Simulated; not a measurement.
Results of a calculation; reference values are marked as such.
Q: These are the eigenvalues of the occupied orbitals of an atom or ion with whole-number occupations (Ry). Level of theory: Dirac Kohn-Sham, relativistic LDA (MacDonald-Vosko exchange, VWN5 correlation), spin-unpolarised, spherical densities, finite nucleus; Fermi nuclear charge, rms radius of each element as measured or else 0.836 A^(1/3) + 0.57 fm (a radial shooting solver on a logarithmic mesh with Libxc functionals).

orbital  eigenvalue
1s1/2     -12349.57
2s1/2     -2470.656
2p1/2     -2401.489
2p3/2     -1796.432
3s1/2     -667.4299
3p1/2     -634.4731
3p3/2     -489.4606
3d3/2     -438.1952
3d5/2     -411.7993
4s1/2     -198.7171
4p1/2     -182.9090
4p3/2     -142.2700
4d3/2     -117.5997
4d5/2     -110.6715
4f5/2     -78.03277
4f7/2     -76.02326
5s1/2     -62.63485
5p1/2     -55.74673
5p3/2     -44.35366
5d3/2     -34.24283
5d5/2     -32.54033
6s1/2     -24.00787
6p1/2     -21.43435
5f5/2     -20.61300
5f7/2     -20.25550

Which element is it, and in what charge state? The configuration may be excited.

A: Z = 107, bohrium, charge +14: Bh14+ in [Hg] 5f(5/2: 6, 7/2: 5) 6p(1/2: 2, 3/2: 0). The list shows which subshells hold electrons but not how many an open one holds; the 1s level, -6174.8 hartree, gives Z - s = 111.1 by -(Z - s)^2/2, which with screening and relativity narrows Z to a few neighbours, and the depths of the outer levels then fix element, charge and occupations together.

The run behind this took 0.21 s of wall time on one thread (processor not recorded).
